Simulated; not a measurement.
Kinetic energies: the exact non-interacting value of the Kohn-Sham orbitals and orbital-free approximations, in hartree. Species: Mc [Rn] 5f14 6d10 7s2 7p3; Mc [Rn] 5f14 6d10 7s2 7p3. All-electron calculation, non-relativistic Kohn-Sham, r2SCAN, spin-polarised, spherical densities, point nucleus; meta-GGA in the generalised Kohn-Sham scheme. Program: a radial shooting solver on a logarithmic mesh with Libxc functionals. Every spin shell is full or empty, so the densities are truly spherical. Functionals are evaluated on that one density, not self-consistently.

functional           Mc       Mc
exact           43583.2  43583.2
Thomas-Fermi      41797    41797
TF + vW           55452    55452
TF + vW/5         44528    44528
revAPBEK          43655    43655
Perdew 92         43317    43317
PG1               48290    48290
DePristo-Kress    43496    43496
Ernzerhof         43389    43389

Cost: of two timed runs behind this, the shorter took 0.3 s of wall time and the longer 0.31 s, on one thread (processor not recorded).
